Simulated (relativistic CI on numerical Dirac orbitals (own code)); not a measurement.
# Electric-dipole transitions in Sg²⁹⁺

These numbers are calculated, not measured: Dirac-Coulomb-Breit CI, orbitals from a KLI potential per configuration, a model potential for QED, unscaled Slater integrals (own radial code, finite nucleus).

Configurations in the expansion (outside the closed core [Kr] 4d10 4f14): 5s²5p⁶5d⁹, 5s²5p⁶5d⁸5f, 5s²5p⁵5d¹⁰, 5s²5p⁶5d⁸6s, 5s²5p⁶5d⁸5g, 5s²5p⁵5d⁹5f, 5s5p⁶5d¹⁰, 5s²5p⁶5d⁸6p, 5s²5p⁶5d⁷5f6s, 5s²5p⁵5d⁹5g, 5s²5p⁶5d⁷6s6p, 5s5p⁶5d⁹5f, 5s²5p⁶5d⁸6d, 5s²5p⁵5d⁹6s, 5s²5p⁶5d⁷6s², 5s²5p⁶5d⁶5f6s², 5s²5p⁶5d⁶5g6s², 5s²5p⁵5d⁷5f6s². Double excitations out of closed p, d and f shells are left out; levels of such configurations are missing from the list, as are those of other unlisted configurations, and high levels can miss mixing partners.

```csv
λ vac (nm),Lower,Upper,A (s⁻¹),gf,Branching (%)
3.8619,5s²5p⁶5d⁹ ²D3/2 [2],5s²5p⁵5d¹⁰ ²P°1/2 [144],9.56e+12,4.28e+00,99.9
4.1068,5s²5p⁶5d⁹ ²D3/2 [2],5s²5p⁶5d⁸6p ²F°5/2 [135],1.31e+12,1.99e+00,83.8
4.6227,5s²5p⁶5d⁹ ²D5/2 [1],5s²5p⁶5d⁸6p ²F°7/2 [113],2.16e+12,5.53e+00,99.2
4.6263,5s²5p⁶5d⁹ ²D5/2 [1],5s²5p⁶5d⁸6p ²P°3/2 [112],2.02e+12,2.59e+00,98.4
4.6524,5s²5p⁶5d⁹ ²D3/2 [2],5s²5p⁶5d⁸6p ²D°3/2 [115],3.12e+12,4.05e+00,99.3
4.6580,5s²5p⁶5d⁹ ²D5/2 [1],5s²5p⁶5d⁸6p ²D°5/2 [110],1.74e+12,3.41e+00,98.1
5.2436,5s²5p⁶5d⁹ ²D5/2 [1],5s²5p⁶5d⁸6p ⁴D°7/2 [93],2.61e+12,8.62e+00,99.6
5.2552,5s²5p⁶5d⁹ ²D5/2 [1],5s²5p⁶5d⁸5f ²P°3/2 [92],8.16e+12,1.35e+01,100.0
5.2564,5s²5p⁶5d⁹ ²D5/2 [1],5s²5p⁶5d⁸5f ²F°7/2 [91],5.61e+12,1.86e+01,99.9
5.2586,5s²5p⁶5d⁹ ²D3/2 [2],5s²5p⁶5d⁸5f ²F°5/2 [105],8.81e+12,2.19e+01,99.9
5.2825,5s²5p⁶5d⁹ ²D5/2 [1],5s²5p⁶5d⁸5f ²D°5/2 [88],7.19e+12,1.80e+01,100.0
5.3582,5s²5p⁶5d⁹ ²D3/2 [2],5s²5p⁶5d⁸5f ²D°3/2 [104],6.92e+12,1.19e+01,100.0
5.8117,5s²5p⁶5d⁹ ²D3/2 [2],5s²5p⁶5d⁸5f ²P°1/2 [97],3.17e+12,3.21e+00,100.0
6.5007,5s²5p⁶5d⁸5f ²I°13/2 [7],5s²5p⁶5d⁸5g ²I13/2 [193],3.63e+11,3.22e+00,25.8
6.5509,5s²5p⁶5d⁸5f ⁴H°11/2 [10],5s²5p⁶5d⁸5g ²I13/2 [193],6.97e+11,6.28e+00,49.7
6.6095,5s²5p⁶5d⁸5f ²I°13/2 [7],5s²5p⁶5d⁸5g ²K15/2 [182],1.08e+12,1.13e+01,91.9
6.7169,5s²5p⁶5d⁸5f ⁴H°13/2 [18],5s²5p⁶5d⁸5g ⁴I15/2 [192],9.61e+11,1.04e+01,67.5
6.7501,5s²5p⁶5d⁸5f ²I°13/2 [7],5s²5p⁵5d⁹5f ⁴G11/2 [170],5.45e+11,4.47e+00,74.3
6.7909,5s²5p⁶5d⁸5f ⁴I°15/2 [13],5s²5p⁶5d⁸5g ⁴K17/2 [178],1.10e+12,1.37e+01,100.0
6.8068,5s²5p⁶5d⁸5f ⁴I°15/2 [13],5s²5p⁵5d⁹5f ⁴H13/2 [175],4.85e+11,4.72e+00,52.4
```

Terms are leading LS components. Brackets give the number of a level in order of energy, since labels repeat. The list gives strong lines, with weight on those to low levels, without lines whose two gauges differ by over a factor of 2.5, among the lowest 200 of 3147 levels, so that lines to higher ones, which can be the strongest, are missing. Levels whose partners in the same complex of configurations lie outside the list can be far off, and so can their lines. Rates are taken at the computed energies, electric ones in the length gauge.

At this charge energies of transitions that change n are usually good to better than 1 %, and those within a shell (Δn = 0) to a few per cent.

LS names give the leading component of a level, which can be under half, so a name can repeat, a term be missing and a line seem to break the LS rules.

Run time: the calculation behind this needed 4.4 s of wall time on one thread of Arm Neoverse N1. The host was shared with other jobs, which can slow a run.
